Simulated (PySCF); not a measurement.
PySCF input for C2H4BFO2, SMILES FB1[C@H](O)CO1, KT2/pcSseg-1. Coordinates come from a PBE0-D3(BJ)/def2-SVP optimisation. The structure was generated by enumeration; whether it is a known compound was not checked. The values are those of a single conformer.

```python
import numpy as np
from pyscf import gto, scf, dft
from pyscf.prop.nmr import rks as nmr

mol = gto.M(
    atom='''
    O     1.64858101   -1.16123754   -0.05072400
    C     0.37495461   -0.75467035    0.34352197
    C    -0.83075649   -0.97364419   -0.60378686
    O    -1.30286107    0.39730849   -0.48335591
    B    -0.20995745    0.72575534    0.25070843
    F     0.10870589    1.93931425    0.64827970
    H     2.01371550   -0.51680733   -0.66350893
    H     0.16854527   -1.21091969    1.32663136
    H    -0.53186273   -1.19452066   -1.64027274
    H    -1.60991204   -1.67903783   -0.27668060
    ''',
    basis='pcSseg-1',
    charge=0,
    spin=0,
    max_memory=1600,
    verbose=3,
)
mf = dft.RKS(mol, xc='kt2')
mf.grids.level = 3
mf.conv_tol = 1e-10
mf.max_cycle = 100
mf.kernel()
n = nmr.NMR(mf)
n.verbose = 2
n.max_cycle_cphf = 60
sigma = n.kernel()
print('atom   isotropic/ppm   span/ppm')
for i, s in enumerate(sigma):
    w = np.linalg.eigvalsh((s + s.T) / 2)
    print(f'{mol.atom_symbol(i):2s}{i + 1:3d} {w.mean():14.3f} {w[2] - w[0]:11.3f}')
```

Log of the run:

```
converged SCF energy = -359.09686134118
atom   isotropic/ppm   span/ppm
O   1        293.660      50.784
C   2        115.369      77.209
C   3        107.174      49.117
O   4        130.446     338.888
B   5         75.234      28.270
F   6        241.058     211.217
H   7         30.706      18.597
H   8         26.823       7.202
H   9         27.250       5.111
H  10         26.758       6.331
```

Self-consistency was reached.
